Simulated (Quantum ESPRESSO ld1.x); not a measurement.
All-electron atom: Sb II in [Kr] 4d10 5s2 5p2. Method: scalar-relativistic Kohn-Sham, BLYP, spin-unpolarised, spherical densities, point nucleus; computed with ld1.x of Quantum ESPRESSO 7.5.

Normalised radial functions P(r) = r R(r), r in bohr:

r	3s	4d	5s
0.002335	0.2620	0.0000	0.0414
0.002696	0.2935	0.0000	0.0464
0.003139	0.3296	0.0001	0.0521
0.003625	0.3665	0.0001	0.0579
0.004187	0.4057	0.0001	0.0641
0.004835	0.4467	0.0002	0.0706
0.005584	0.4888	0.0003	0.0772
0.006449	0.5307	0.0004	0.0838
0.007448	0.5711	0.0007	0.0902
0.008601	0.6079	0.0010	0.0959
0.009934	0.6385	0.0015	0.1007
0.01147	0.6597	0.0022	0.1040
0.01325	0.6677	0.0032	0.1051
0.0153	0.6579	0.0048	0.1034
0.01767	0.6255	0.0070	0.0981
0.02041	0.5654	0.0102	0.0884
0.02357	0.4729	0.0148	0.0735
0.02722	0.3445	0.0214	0.0528
0.03169	0.1685	0.0311	0.0246
0.0366	-0.0341	0.0440	-0.0077
0.04226	-0.2643	0.0616	-0.0443
0.04881	-0.5084	0.0852	-0.0828
0.05637	-0.7456	0.1160	-0.1197
0.0651	-0.9478	0.1553	-0.1502
0.07518	-1.0815	0.2040	-0.1687
0.08683	-1.1119	0.2620	-0.1693
0.1003	-1.0090	0.3280	-0.1471
0.1158	-0.7555	0.3987	-0.0997
0.1337	-0.3558	0.4680	-0.0291
0.1545	0.1582	0.5273	0.0573
0.1784	0.7262	0.5651	0.1459
0.206	1.2670	0.5683	0.2183
0.2379	1.6940	0.5239	0.2544
0.2748	1.9366	0.4223	0.2378
0.3199	1.9562	0.2491	0.1557
0.3694	1.7668	0.0289	0.0253
0.4266	1.4356	-0.2286	-0.1316
0.4927	1.0462	-0.4968	-0.2781
0.569	0.6798	-0.7431	-0.3733
0.6572	0.3903	-0.9354	-0.3845
0.7589	0.1955	-1.0483	-0.2967
0.8765	0.0842	-1.0714	-0.1203
1.012	0.0306	-1.0116	0.1127
1.169	0.0092	-0.8888	0.3579
1.35	0.0022	-0.7295	0.5714
1.559	0.0004	-0.5596	0.7192
1.801	0.0001	-0.4005	0.7837
2.08	0.0000	-0.2662	0.7645
2.402	0.0000	-0.1631	0.6766
2.774	0.0000	-0.0912	0.5452
3.229	0.0000	-0.0441	0.3916
3.729	0.0000	-0.0197	0.2582
4.307	0.0000	-0.0077	0.1527
4.974	0.0000	-0.0025	0.0800
5.744	0.0000	-0.0007	0.0364
6.634	0.0000	-0.0002	0.0142
7.661	0.0000	0.0000	0.0046
8.848	0.0000	0.0000	0.0012

3s: eigenvalue -912.38 eV, 2 radial nodes at r = 0.0358, 0.148 bohr, <r> = 0.331 bohr, 90 % of the charge inside 0.486 bohr. 4d: eigenvalue -41.768 eV, 1 radial node at r = 0.376 bohr, <r> = 1.03 bohr, 90 % of the charge inside 1.59 bohr. 5s: eigenvalue -20.557 eV, 4 radial nodes at r = 0.0354, 0.141, 0.378, 0.947 bohr, <r> = 2.16 bohr, 90 % of the charge inside 3.16 bohr.

Timing: the calculation behind this needed 0.72 s (wall time) on one thread (processor not recorded).
